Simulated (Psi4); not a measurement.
H₄F₄Ga₂N₂, singlet, at a GFN2-xTB geometry (such geometries of metal compounds can be far from the true shape); CAM-B3LYP/STO-3G run with Psi4.

Psi4 was given this input:
```
memory 2 GB

molecule {
0 1
Ga    1.37827249   -0.04472846   -0.00935984
Ga   -1.37827249    0.04472846    0.00935984
N     0.04647022    1.43608524   -0.01979236
H     0.06017003    2.03189541   -0.84967820
H     0.07205032    2.05415564    0.79336359
F     2.25330853   -0.05244563    1.48518667
F     2.23161052   -0.09310143   -1.51564374
N    -0.04647022   -1.43608524    0.01979236
H    -0.07205032   -2.05415564   -0.79336359
H    -0.06017003   -2.03189541    0.84967820
F    -2.23161052    0.09310143    1.51564374
F    -2.25330853    0.05244563   -1.48518667
}

set {
  basis sto-3g
}

energy('cam-b3lyp')
print_variables()
```

Problem. What does Psi4 print? Leave out banner, timings and long lists.

Solution. 
```
   => Loading Basis Set <=

    Name: STO-3G
    Role: ORBITAL
    Keyword: BASIS

         ---------------------------------------------------------
                                   SCF
               by Justin Turney, Rob Parrish, Andy Simmonett
                          and Daniel G. A. Smith
                              RKS Reference
         ---------------------------------------------------------

  ==> Geometry <==

    Molecular point group: ci
    Full point group: Ci

    Geometry (in Angstrom), charge = 0, multiplicity = 1:

       Center              X                  Y                   Z               Mass
    ------------   -----------------  -----------------  -----------------  -----------------
         GA           1.378272490000    -0.044728460000    -0.009359840000    68.925573500000
         GA          -1.378272490000     0.044728460000     0.009359840000    68.925573500000
         N            0.046470220000     1.436085240000    -0.019792360000    14.003074004430
         H            0.060170030000     2.031895410000    -0.849678200000     1.007825032230
         H            0.072050320000     2.054155640000     0.793363590000     1.007825032230
         F            2.253308530000    -0.052445630000     1.485186670000    18.998403162730
         F            2.231610520000    -0.093101430000    -1.515643740000    18.998403162730
         N           -0.046470220000    -1.436085240000     0.019792360000    14.003074004430
         H           -0.072050320000    -2.054155640000    -0.793363590000     1.007825032230
         H           -0.060170030000    -2.031895410000     0.849678200000     1.007825032230
         F           -2.231610520000     0.093101430000     1.515643740000    18.998403162730
         F           -2.253308530000     0.052445630000    -1.485186670000    18.998403162730

  Running in ci symmetry.

  Rotational constants: A =      0.06783  B =      0.02343  C =      0.02059 [cm^-1]
  Rotational constants: A =   2033.56331  B =    702.50547  C =    617.39994 [MHz]
  Nuclear repulsion = 1158.897364187243511

  Charge       = 0
  Multiplicity = 1
  Electrons    = 116
  Nalpha       = 58
  Nbeta        = 58

  ==> Algorithm <==

  SCF Algorithm Type is DF.
  DIIS enabled.
  MOM disabled.
  Fractional occupation disabled.
  Guess Type is SAD.
  Energy threshold   = 1.00e-06
  Density threshold  = 1.00e-06
  Integral threshold = 1.00e-12

  ==> Primary Basis <==

  Basis Set: STO-3G
    Blend: STO-3G
    Number of shells: 38
    Number of basis functions: 70
    Number of Cartesian functions: 72
    Spherical Harmonics?: true
    Max angular momentum: 2

  ==> DFT Potential <==

   => LibXC <=

    Version 7.1.2
    S. Lehtola, C. Steigemann, M. J. T. Oliveira, and M. A. L. Marques,  SoftwareX 7, 1–5 (2018) (10.1016/j.softx.2017.11.002)

   => Composite Functional: CAM-B3LYP <=

    CAM-B3LYP Hyb-GGA Exchange-Correlation Functional

    T. Yanai, D. P. Tew, and N. C. Handy,  Chem. Phys. Lett. 393, 51 (2004) (10.1016/j.cplett.2004.06.011)

    Deriv               =              1
    GGA                 =           TRUE
    Meta                =          FALSE

    Exchange Hybrid     =           TRUE
    MP2 Hybrid          =          FALSE

   => Exchange Functionals <=

    0.3500         Becke 88 [omega = 0.3300]
    0.4600   Short-range recipe for B88 functional - erf [omega = 0.3300]

   => Exact (HF) Exchange <=

    0.4600            HF,LR [omega = 0.3300]
    0.1900               HF

   => Correlation Functionals <=

    0.1900   Vosko, Wilk & Nusair (VWN5)
    0.8100   Lee, Yang & Parr

   => LibXC Density Thresholds  <==

    XC_HYB_GGA_XC_CAM_B3LYP:  1.00E-14

   => Molecular Quadrature <=

    Radial Scheme          =       TREUTLER
    Pruning Scheme         =           NONE
    Nuclear Scheme         =       TREUTLER

    Blocking Scheme        =         OCTREE
    BS radius alpha        =              1
    Pruning alpha          =              1
[...]
    Fitting Condition:        1E-10

   => Auxiliary Basis Set <=

  Basis Set: (STO-3G AUX)
    Blend: DEF2-UNIVERSAL-JKFIT
    Number of shells: 294
    Number of basis functions: 1066
    Number of Cartesian functions: 1380
    Spherical Harmonics?: true
    Max angular momentum: 5

  Minimum eigenvalue in the overlap matrix is 2.8769308103E-01.
  Reciprocal condition number of the overlap matrix is 1.2468333335E-01.
    Using symmetric orthogonalization.

  ==> Pre-Iterations <==

  SCF Guess: Superposition of Atomic Densities via on-the-fly atomic UHF (no occupation information).

   -------------------------
    Irrep   Nso     Nmo
   -------------------------
     Ag        35      35
     Au        35      35
   -------------------------
    Total      70      70
   -------------------------

  ==> Iterations <==

                           Total Energy        Delta E     RMS |[F,P]|

   @DF-RKS iter SAD: -4303.50948681937007   -4.30351e+03   0.00000e+00
   @DF-RKS iter   1: -4307.47504568951990   -3.96556e+00   2.09879e-02 ADIIS/DIIS
   @DF-RKS iter   2: -4222.64625994744893    8.48288e+01   1.37448e-01 ADIIS
   @DF-RKS iter   3: -4301.09822395941865   -7.84520e+01   8.24140e-02 ADIIS/DIIS
   @DF-RKS iter   4: -4308.45602540675554   -7.35780e+00   4.92126e-03 ADIIS/DIIS
   @DF-RKS iter   5: -4308.49004316492847   -3.40178e-02   2.75462e-03 ADIIS/DIIS
   @DF-RKS iter   6: -4308.50098037639782   -1.09372e-02   7.81481e-04 ADIIS/DIIS
   @DF-RKS iter   7: -4308.50217499740393   -1.19462e-03   1.45688e-04 ADIIS/DIIS
   @DF-RKS iter   8: -4308.50232448589668   -1.49488e-04   7.26414e-05 DIIS
   @DF-RKS iter   9: -4308.50234862266734   -2.41368e-05   2.32269e-05 DIIS
   @DF-RKS iter  10: -4308.50235251310187   -3.89043e-06   7.06463e-06 DIIS
   @DF-RKS iter  11: -4308.50235281329515   -3.00193e-07   2.67118e-06 DIIS
   @DF-RKS iter  12: -4308.50235284823975   -3.49446e-08   3.79818e-07 DIIS
  Energy and wave function converged.

  ==> Post-Iterations <==

   Electrons on quadrature grid:
      Ntotal   =  115.9998980710 ; deviation = -1.019e-04

    Orbital Energies [Eh]
    ---------------------

    Doubly Occupied:

[...]
      29Au    -0.060319

    Virtual:

[...]
    Final Occupation by Irrep:
             Ag    Au
    DOCC [    29,   29 ]
    NA   [    29,   29 ]
    NB   [    29,   29 ]

  @DF-RKS Final Energy: -4308.50235284823975

   => Energetics <=

    Nuclear Repulsion Energy =           1158.8973641872435110
    One-Electron Energy =               -8348.7629336198697274
    Two-Electron Energy =                3041.9072545305471067
    DFT Exchange-Correlation Energy =    -160.5440379461609268
    Empirical Dispersion Energy =           0.0000000000000000
    VV10 Nonlocal Energy =                  0.0000000000000000
    Total Energy =                      -4308.5023528482397523

Computation Completed

Properties will be evaluated at   0.000000,   0.000000,   0.000000 [a0]

Properties computed using the SCF density matrix

 Multipole Moments:

 ------------------------------------------------------------------------------------
     Multipole            Electronic (a.u.)      Nuclear  (a.u.)        Total (a.u.)
 ------------------------------------------------------------------------------------

 L = 1.  Multiply by 2.5417464519 to convert [e a0] to [Debye]
 Dipole X            :          0.0000000            0.0000000            0.0000000
 Dipole Y            :          0.0000000           -0.0000000           -0.0000000
 Dipole Z            :          0.0000000            0.0000000            0.0000000
 Magnitude           :                                                    0.0000000

 ------------------------------------------------------------------------------------

  Variable Map:
  ----------------------------------------------------------------------------
[...]
  Array Variable Map:
  ----------------------------------------------------------------------------
[...]
[...]
```
